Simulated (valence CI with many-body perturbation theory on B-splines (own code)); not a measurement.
**E1 transitions of Es85+**

Computed by configuration interaction combined with many-body perturbation theory (CI+MBPT): four valence electrons over a frozen Dirac-Fock core [Ne], a basis of 11 s, 11 p, 9 d, 7 f, 5 g, 2 h, 1 i functions for each j, with the one-electron correlation potential Σ1, the two-electron term Σ2, the three-electron term Σ3, Breit, model QED; selected CI, second order for the rest (own B-spline code, finite nucleus).

No measured spectrum was set against this ion. As an estimate, large intervals hold to a few tenths of a per cent, small ones and those within an open d or f shell to about a per cent.

Lines 151 to 200 of 275 in falling wavelength, among levels below 33291 × 10³ cm⁻¹, chosen from the strongest by gf and those to the six lowest levels. Wavelengths and rates use the calculated energies. Electric multipoles are in the length gauge, E1 and E2 with the static RPA response of the core. Weak lines are less certain than strong ones. Lines between different terms over intervals too small for the method are left out, as are lines whose strength nearly cancels. The highest levels of a list are the least certain.

Levels are named by their leading jj configuration (3d3/2^4 stands for four electrons in 3d with j = 3/2), which in mixed levels can hold well under half, so a name can repeat and another be missing. Letters in brackets count levels of one name in rising energy.

| λ vac (Å) | Upper | Lower | A (s⁻¹) | S (a.u.) with core polarisation | S without |
| --- | --- | --- | --- | --- | --- |
| 6.779 | (3p1/2^2 3p3/2^2) J=0 | (3s 3p1/2^2 3p3/2) J=1 | 1.35e+13 | 2.08e-03 | 2.10e-03 |
| 6.775 | (3s 3p1/2 3p3/2 3d5/2) J=2 [c] | (3s^2 3p1/2 3d5/2) J=3 | 8.72e+11 | 6.69e-04 | 6.75e-04 |
| 6.775 | (3s 3p1/2 3p3/2 3d3/2) J=3 [b] | (3s^2 3p1/2 3d3/2) J=2 | 9.81e+12 | 1.05e-02 | 1.06e-02 |
| 6.774 | (3p1/2^2 3p3/2 3d3/2) J=2 | (3s 3p1/2^2 3d3/2) J=1 | 1.55e+13 | 1.19e-02 | 1.20e-02 |
| 6.769 | (3s 3p1/2 3p3/2 3d5/2) J=3 [d] | (3s^2 3p1/2 3d5/2) J=3 | 1.19e+13 | 1.28e-02 | 1.29e-02 |
| 6.766 | (3s 3p1/2 3p3/2^2) J=1 [a] | (3s^2 3p1/2 3p3/2) J=1 | 1.08e+13 | 4.97e-03 | 5.02e-03 |
| 6.761 | (3s 3p1/2 3p3/2 3d5/2) J=2 [c] | (3s^2 3p1/2 3d5/2) J=2 | 3.98e+12 | 3.04e-03 | 3.07e-03 |
| 6.755 | (3s 3p1/2 3p3/2 3d5/2) J=3 [d] | (3s^2 3p1/2 3d5/2) J=2 | 1.38e+13 | 1.47e-02 | 1.49e-02 |
| 6.755 | (3s 3p1/2 3p3/2 3d5/2) J=1 [c] | (3s^2 3p1/2 3d5/2) J=2 | 2.90e+12 | 1.32e-03 | 1.34e-03 |
| 6.752 | (3p1/2^2 3p3/2 3d3/2) J=1 | (3s 3p1/2^2 3d3/2) J=1 | 5.02e+12 | 2.29e-03 | 2.31e-03 |
| 6.748 | (3p1/2^2 3p3/2^2) J=2 | (3s 3p1/2^2 3p3/2) J=2 | 1.67e+12 | 1.27e-03 | 1.28e-03 |
| 6.747 | (3s 3p1/2 3p3/2 3d3/2) J=1 [b] | (3s^2 3p1/2 3d3/2) J=2 | 7.38e+12 | 3.35e-03 | 3.39e-03 |
| 6.735 | (3s 3p1/2 3p3/2 3d3/2) J=3 [c] | (3s^2 3p1/2 3d3/2) J=2 | 3.32e+13 | 3.50e-02 | 3.54e-02 |
| 6.730 | (3p1/2^2 3p3/2 3d3/2) J=3 | (3s 3p1/2^2 3d3/2) J=2 | 3.84e+13 | 4.04e-02 | 4.09e-02 |
| 6.729 | (3s 3p1/2 3p3/2^2) J=1 [b] | (3s^2 3p1/2 3p3/2) J=2 | 4.09e+13 | 1.85e-02 | 1.87e-02 |
| 6.728 | (3s 3p1/2 3p3/2 3d3/2) J=1 [c] | (3s^2 3p1/2 3d3/2) J=2 | 3.90e+13 | 1.76e-02 | 1.78e-02 |
| 6.718 | (3s 3p1/2 3p3/2 3d3/2) J=1 [b] | (3s 3p1/2^2 3p3/2) J=1 | 1.84e+12 | 8.25e-04 | 8.35e-04 |
| 6.710 | (3s 3p1/2 3p3/2 3d5/2) J=2 [d] | (3s^2 3p1/2 3d5/2) J=3 | 3.30e+13 | 2.46e-02 | 2.49e-02 |
| 6.708 | (3s 3p1/2 3p3/2 3d3/2) J=2 [c] | (3s^2 3p1/2 3d3/2) J=2 | 8.53e+12 | 6.35e-03 | 6.42e-03 |
| 6.698 | (3s 3p1/2 3p3/2 3d3/2) J=1 [c] | (3s 3p1/2^2 3p3/2) J=1 | 2.77e+11 | 1.23e-04 | 1.25e-04 |
| 6.696 | (3s 3p1/2 3p3/2 3d5/2) J=2 [d] | (3s^2 3p1/2 3d5/2) J=2 | 8.60e+12 | 6.37e-03 | 6.44e-03 |
| 6.685 | (3s 3p1/2 3p3/2^2) J=1 [b] | (3s^2 3p1/2 3p3/2) J=1 | 1.00e+13 | 4.43e-03 | 4.48e-03 |
| 6.683 | (3s 3p1/2 3p3/2 3d3/2) J=2 [b] | (3s 3p1/2^2 3p3/2) J=2 | 3.86e+12 | 2.84e-03 | 2.88e-03 |
| 6.679 | (3s 3p1/2 3p3/2 3d3/2) J=2 [c] | (3s 3p1/2^2 3p3/2) J=1 | 2.54e+12 | 1.86e-03 | 1.88e-03 |
| 6.665 | (3s^2 3d3/2^2) J=2 | (3s^2 3p1/2 3d3/2) J=1 | 8.54e+13 | 6.24e-02 | 6.31e-02 |
| 6.630 | (3s 3p1/2 3p3/2 3d3/2) J=3 [b] | (3s 3p1/2^2 3p3/2) J=2 | 2.74e+13 | 2.76e-02 | 2.80e-02 |
| 6.626 | (3s^2 3p3/2 3d3/2) J=3 | (3s^2 3p1/2 3p3/2) J=2 | 3.33e+13 | 3.34e-02 | 3.38e-02 |
| 6.604 | (3s 3p1/2 3p3/2 3d3/2) J=1 [b] | (3s 3p1/2^2 3p3/2) J=2 | 3.01e+13 | 1.28e-02 | 1.30e-02 |
| 6.597 | (3s 3p1/2 3p3/2 3d3/2) J=2 [d] | (3s^2 3p1/2 3d3/2) J=2 | 2.39e+13 | 1.69e-02 | 1.71e-02 |
| 6.592 | (3s 3p1/2 3p3/2 3d3/2) J=3 [c] | (3s 3p1/2^2 3p3/2) J=2 | 7.36e+12 | 7.28e-03 | 7.37e-03 |
| 6.588 | (3s 3p1/2 3d3/2^2) J=1 [a] | (3s 3p1/2^2 3d3/2) J=2 | 2.28e+13 | 9.64e-03 | 9.76e-03 |
| 6.587 | (3s^2 3d3/2 3d5/2) J=3 | (3s^2 3p1/2 3d5/2) J=3 | 4.47e+13 | 4.42e-02 | 4.47e-02 |
| 6.585 | (3s 3p1/2 3p3/2 3d3/2) J=1 [c] | (3s 3p1/2^2 3p3/2) J=2 | 5.07e+12 | 2.14e-03 | 2.17e-03 |
| 6.575 | (3s 3p1/2 3p3/2 3d3/2) J=1 [d] | (3s^2 3p1/2 3d3/2) J=2 | 6.88e+11 | 2.90e-04 | 2.93e-04 |
| 6.575 | (3s^2 3d3/2 3d5/2) J=3 | (3s^2 3p1/2 3d5/2) J=2 | 2.20e+13 | 2.16e-02 | 2.18e-02 |
| 6.569 | (3s 3p1/2 3p3/2 3d3/2) J=2 [d] | (3s 3p1/2^2 3p3/2) J=1 | 1.89e+13 | 1.32e-02 | 1.34e-02 |
| 6.566 | (3s 3p1/2 3p3/2 3d3/2) J=2 [c] | (3s 3p1/2^2 3p3/2) J=2 | 4.64e+13 | 3.24e-02 | 3.28e-02 |
| 6.566 | (3s^2 3p3/2 3d3/2) J=1 | (3s^2 3p1/2 3p3/2) J=2 | 4.40e+12 | 1.84e-03 | 1.86e-03 |
| 6.556 | (3s^2 3p3/2 3d3/2) J=2 | (3s^2 3p1/2 3p3/2) J=2 | 6.51e+13 | 4.53e-02 | 4.58e-02 |
| 6.552 | (3s^2 3d3/2 3d5/2) J=4 | (3s^2 3p1/2 3d5/2) J=3 | 5.46e+13 | 6.82e-02 | 6.90e-02 |
| 6.548 | (3s 3p1/2 3d3/2^2) J=1 [a] | (3s 3p1/2^2 3d3/2) J=1 | 2.68e+13 | 1.11e-02 | 1.13e-02 |
| 6.547 | (3s 3p1/2 3d3/2^2) J=1 [b] | (3s 3p1/2^2 3d3/2) J=2 | 1.12e+13 | 4.65e-03 | 4.70e-03 |
| 6.546 | (3s 3p1/2 3p3/2 3d3/2) J=1 [d] | (3s 3p1/2^2 3p3/2) J=1 | 7.49e+13 | 3.11e-02 | 3.15e-02 |
| 6.542 | (3s^2 3d3/2 3d5/2) J=2 | (3s^2 3p1/2 3d5/2) J=3 | 1.59e+13 | 1.10e-02 | 1.11e-02 |
| 6.542 | (3s 3p1/2 3d3/2^2) J=0 | (3s 3p1/2^2 3d3/2) J=1 | 5.89e+13 | 8.14e-03 | 8.23e-03 |
| 6.537 | (3s^2 3d3/2^2) J=0 [b] | (3s^2 3p1/2 3d3/2) J=1 | 1.28e+14 | 1.76e-02 | 1.78e-02 |
| 6.531 | (3s 3p1/2 3d3/2^2) J=2 [b] | (3s 3p1/2^2 3d3/2) J=2 | 6.61e+13 | 4.54e-02 | 4.59e-02 |
| 6.530 | (3s^2 3d3/2 3d5/2) J=2 | (3s^2 3p1/2 3d5/2) J=2 | 5.14e+13 | 3.53e-02 | 3.57e-02 |
| 6.529 | (3s^2 3d3/2^2) J=0 [a] | (3s 3p1/2^2 3p3/2) J=1 | 5.10e+13 | 7.00e-03 | 7.08e-03 |
| 6.525 | (3s^2 3p3/2 3d3/2) J=0 | (3s^2 3p1/2 3p3/2) J=1 | 5.46e+13 | 7.49e-03 | 7.58e-03 |

Run time: the run behind this took 3.5 min (wall time) on one thread of Arm Neoverse V1. The host was shared with other jobs, which can slow a run.
